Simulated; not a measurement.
Task: The einsteinium ion Es3+, configuration [Xe] 4f14 5d10 5f10 6s1 6p6 7s1 (not the ground configuration). Method: Dirac Kohn-Sham, BLYP, spin-unpolarised, spherical densities, finite nucleus; open shells fill j = l - 1/2 first; Fermi nuclear charge, rms radius 5.85 fm (estimated from 0.836 A^(1/3) + 0.57 fm); computed with a radial shooting solver on a logarithmic mesh with Libxc functionals. Some entries of the table are withheld. Estimate them.

| orbital | occ. | eigenvalue (eV) | r(max) (bohr) | <r> (bohr) |
|---|---|---|---|---|
| 1s1/2 | 2 | -138634.2 | 0.007067 | 0.01220 |
| 2s1/2 | 2 | -26671.21 | 0.04325 | 0.05032 |
| 2p1/2 | 2 | -25825.44 | 0.03013 | 0.04024 |
| 2p3/2 | 4 | -20275.18 | 0.04002 | 0.05148 |
| 3s1/2 | 2 | -6912.649 | 0.1226 | (1) |
| 3p1/2 | 2 | -6517.109 | (2) | 0.1229 |
| 3p3/2 | 4 | -5213.894 | (3) | 0.1430 |
| 3d3/2 | 4 | -4588.601 | 0.1011 | 0.1227 |
| 3d5/2 | 6 | -4336.220 | 0.1062 | 0.1285 |
| 4s1/2 | 2 | -1859.290 | 0.2719 | 0.2839 |
| 4p1/2 | 2 | -1675.141 | 0.2670 | 0.2808 |
| 4p3/2 | 4 | -1322.989 | 0.3039 | 0.3193 |
| 4d3/2 | 4 | -1031.203 | 0.2906 | 0.3133 |
| 4d5/2 | 6 | -968.3295 | 0.3008 | 0.3243 |
| 4f5/2 | 6 | (4) | (5) | 0.3076 |
| 4f7/2 | 8 | (6) | (7) | 0.3129 |
| 5s1/2 | 2 | -452.4920 | 0.5544 | 0.5785 |
| 5p1/2 | 2 | -376.7194 | 0.5658 | 0.5961 |
| 5p3/2 | 4 | -286.2046 | 0.6395 | 0.6769 |
| 5d3/2 | 4 | -174.9613 | (8) | 0.7410 |
| 5d5/2 | 6 | -161.4968 | (9) | 0.7685 |
| 6s1/2 | 1 | -91.6008 | 1.157 | 1.256 |
| 6p1/2 | 2 | -68.3809 | (10) | 1.382 |
| 6p3/2 | 4 | -52.9729 | (11) | 1.613 |
| 5f5/2 | 6 | -40.0833 | 0.8326 | 1.058 |
| 5f7/2 | 4 | -38.1193 | 0.8493 | 1.086 |
| 7s1/2 | 1 | -26.3017 | 2.666 | 2.893 |

Result: 
(1) 3s1/2 <r> (bohr): 0.1315
(2) 3p1/2 r(max) (bohr): 0.1129
(3) 3p3/2 r(max) (bohr): 0.1323
(4) 4f5/2 eigenvalue (eV): -583.8014
(5) 4f5/2 r(max) (bohr): 0.2515
(6) 4f7/2 eigenvalue (eV): -566.4524
(7) 4f7/2 r(max) (bohr): 0.2559
(8) 5d3/2 r(max) (bohr): 0.6781
(9) 5d5/2 r(max) (bohr): 0.7012
(10) 6p1/2 r(max) (bohr): 1.247
(11) 6p3/2 r(max) (bohr): 1.444

Cost: the run behind this needed 0.16 s on one thread (processor not recorded).
